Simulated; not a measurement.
Reactions of `OC(S)SS`.

Program: an electronic-structure code. Geometries: PBE0-D4/def2-TZVP. ΔE: electronic, gas phase. CCSD(T)/CBS is the MP2 limit (def2-TZVPP, def2-QZVPP) plus CCSD(T) − MP2 in def2-TZVPP, frozen cores. This one scheme is used for every species, atoms too. For atomizations the MP2-based limit and the directly extrapolated one differ by several kJ/mol either way, and by 10 to 25 for some Ge, Se and Sn compounds, so smaller differences from it don't rank the levels. DFT in def2-TZVPP. B3LYP here is the variant with VWN-RPA as its local correlation; programs differ in this. Open shells (•) are unrestricted, without spin–orbit coupling. Spin–orbit coupling would lower the free atoms: a little for C, O, S. Each species was taken in one conformer, which may not be the lowest.

| reaction | CCSD(T)/CBS(def2) (kJ/mol) |
| --- | --- |
| `OC(S)SS` → C• + 4 H• + O• + 3 S• | 2916 |
| `OC(S)SS` + NH₃ → `NC(O)SS` + H₂S | 0 |
| `OC(S)SS` + CH₃OH → `COC(O)S` + `SS` | 20 |
| `OC(S)SS` + `[SiH3]S` → `OC(S)S[SiH3]` + `SS` | ? |

Task: Fill in the missing values. (Best estimate.)

Result: The calculation gave: `OC(S)SS` + `[SiH3]S` → `OC(S)S[SiH3]` + `SS`: +21.4 kJ/mol.

Largest T1 diagnostic: 0.013, for `OC(S)SS`.

Wall-clock times of runs on species here (3 to 11 atoms): PBE0-D4/def2-TZVPP single point (9 runs), 0.25 to 14 s each; PBE0-D4/def2-TZVP vibrational analysis (7 runs), 2.9 s to 6.7 min each. They ran on 2 to 4 threads of various AMD EPYC, Arm Neoverse and Intel Xeon processors (where recorded). Some hosts were shared, and the program was a development build.
